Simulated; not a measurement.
The mean radii <r> (bohr) of the occupied orbitals of an atom or ion are listed with their occupations. All-electron calculation, Dirac Kohn-Sham, BLYP, spin-unpolarised, spherical densities, finite nucleus; Fermi nuclear charge, rms radius of each element as measured or else 0.836 A^(1/3) + 0.57 fm. Program: a radial shooting solver on a logarithmic mesh with Libxc functionals.

| orbital | occ. | <r> |
|---|---|---|
| 1s1/2 | 2 | 0.01434 |
| 2s1/2 | 2 | 0.05946 |
| 2p1/2 | 2 | 0.04832 |
| 2p3/2 | 4 | 0.05814 |
| 3s1/2 | 2 | 0.1547 |
| 3p1/2 | 2 | 0.1455 |
| 3p3/2 | 4 | 0.1632 |
| 3d3/2 | 4 | 0.1410 |
| 3d5/2 | 6 | 0.1463 |
| 4s1/2 | 2 | 0.3376 |
| 4p1/2 | 2 | 0.3365 |
| 4p3/2 | 4 | 0.3724 |
| 4d3/2 | 4 | 0.3709 |
| 4d5/2 | 6 | 0.3819 |
| 4f5/2 | 6 | 0.3759 |
| 4f7/2 | 8 | 0.3815 |
| 5s1/2 | 2 | 0.7141 |
| 5p1/2 | 2 | 0.7466 |
| 5p3/2 | 4 | 0.8259 |
| 5d3/2 | 4 | 0.9375 |
| 5d5/2 | 6 | 0.9656 |
| 6s1/2 | 2 | 1.531 |
| 6p1/2 | 2 | 1.675 |
| 6p3/2 | 1 | 1.838 |

Name the element and its charge.

Answer. Z = 89, actinium, charge +6: Ac6+ in [Hg] 6p(1/2: 2, 3/2: 1). The 1s radius gives Z: for a bare nucleus <r> = (2 gamma + 1)/(2Z) with gamma = sqrt(1 - (Z/c)^2), 0.01416 bohr for Z = 89, and screening makes it slightly larger (0.01434 here). The occupations add up to 83, and the charge is Z minus that.

Cost: the calculation behind this took 0.2 s (wall time) on one thread (processor not recorded).
